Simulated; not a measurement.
Isolated molecules relaxed with PBE0-D4/def2-TZVP; ΔE leaves out vibrations. CBS: MP2 limit from def2 TZ/QZ plus the TZ coupled-cluster correction, frozen cores. Each species was taken in one conformer, which may not be the lowest.

`O=CB(F)[SiH3]` + `FC1N[SiH2]1` → `FC1([SiH3])N[SiH2]1` + `O=CBF`  (formal exchange of groups at the Si–B bond)

| species | HF/CBS(def2) energy (Eh) |
| --- | --- |
| `O=CB(F)[SiH3]` | -528.26596 |
| `FC1N[SiH2]1` | -483.08141 |
| `FC1([SiH3])N[SiH2]1` | -773.19344 |
| `O=CBF` | -238.15807 |

(1) Work out ΔE.

Largest T1 diagnostic among the species: 0.015.

Answers

(1) ΔE = (-773.19344) + (-238.15807) − (-528.26596) − (-483.08141) = -0.00414 Eh = -10.9 kJ/mol. CCSD(T)/CBS gives -14.3 kJ/mol.

The D4 term adds −4.8 kJ/mol with B3LYP and −2.6 kJ/mol with PBE0; it sums over pairs of atoms, weighted by their polarisabilities, and B3LYP, whose exchange is more repulsive, gets the larger term.

B3LYP here is the variant with VWN-RPA as its local correlation; programs differ in this.

Wall times of runs on species here (6 to 11 atoms): PBE0-D4/def2-TZVP relaxation (4 runs), 71 s to 7.2 min each on 2 to 4 threads; PBE0-D4/def2-TZVP vibrational analysis (3 runs), 32 s to 3.7 min each on 2 threads. They ran on various Arm Neoverse and Intel Xeon processors. The hosts were shared, and the program was a development build.
